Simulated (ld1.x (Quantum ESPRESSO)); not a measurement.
# PBE TM dataset for americium, scalar-relativistic all-electron reference.

ld1.x (Quantum ESPRESSO) 7.5 was run on this input:

```
&input
   title='Am', zed=95., rel=1, dft='PBE', iswitch=3,
   config='[Rn] 5f6 6d1.5 7s1.5 7p0',
   nld=3, rlderiv=3.60, eminld=-6.0, emaxld=5.0, deld=0.02
 /
 &inputp
   pseudotype=2, tm=.true., lloc=0,
   nlcc=.true., new_core_ps=.true.,
   file_pseudopw='Am.UPF', file_wfcaegen='ae.wfc', file_wfcncgen='nc.wfc', file_beta='beta', file_chi='chi'
 /
3
6P  2  1   6.00   0.00  2.30  2.30  0.0
6D  3  2   1.50   0.00  3.30  3.30  0.0
6S  1  0   2.00   0.00  2.25  2.25  0.0
 &test
   configts(1)='6s2 6p6 6d1.5 7s1.5 7p0'
 /
```

Command:

```bash
ld1.x < Am.in > Am.out
```

Resulting log (shortened: banner, matrices, multipoles, cross overlaps and the repeated all-electron block are left out):

```
[... start of the log left out ...]
     s(6P/6P) =  1.000000  <r> =   1.7152  <r2> =    3.3175  r(max) =   1.5047
     s(5F/5F) =  1.000000  <r> =   1.2850  <r2> =    2.0580  r(max) =   0.9475
     s(6D/6D) =  1.000000  <r> =   3.2937  <r2> =   13.3509  r(max) =   2.3016
     s(7S/7S) =  1.000000  <r> =   3.9226  <r2> =   17.4757  r(max) =   3.3073
     s(7P/7P) =  1.000000  <r> =   6.1642  <r2> =   43.9975  r(max) =   4.9339

     ------------------------ End of All-electron run ------------------------

     --------------------- Generating NC pseudopotential ---------------------

      Generating local pot.: lloc=0, matching radius rcloc =   2.2500

      Computing core charge for nlcc:

       r > 1.20 : true rho core
      Core charge pseudized with two Bessel functions
      Integrated core pseudo-charge :  29.51

      Wfc   6P  rcut= 2.273  Using Troullier-Martins method

      Wfc   6D  rcut= 3.307  Using Troullier-Martins method

     ------------------- End of pseudopotential generation -------------------

     Computing logarithmic derivative in   3.58727

       Warning: n=3, l=2 expected 0 nodes, found 1
       Setting wfc to zero for this iteration
       (This warning will only be printed once per wavefunction)

 %%%%%%%%%%%%%%%%%%%%%%%%%%%%%%%%%%%%%%%%%%%%%%%%%%%%%%%%%%%%%%%%%%%%%%%%%%%%%%
     Error in routine run_pseudo (1):
     Errors in PS-KS equation
 %%%%%%%%%%%%%%%%%%%%%%%%%%%%%%%%%%%%%%%%%%%%%%%%%%%%%%%%%%%%%%%%%%%%%%%%%%%%%%

     stopping ...
```

The run stopped because the pseudo-atom solver did not find the valence states with the expected number of nodes, which is the usual sign of a ghost state.

The run took about 0.86 s on one core of a shared server CPU.
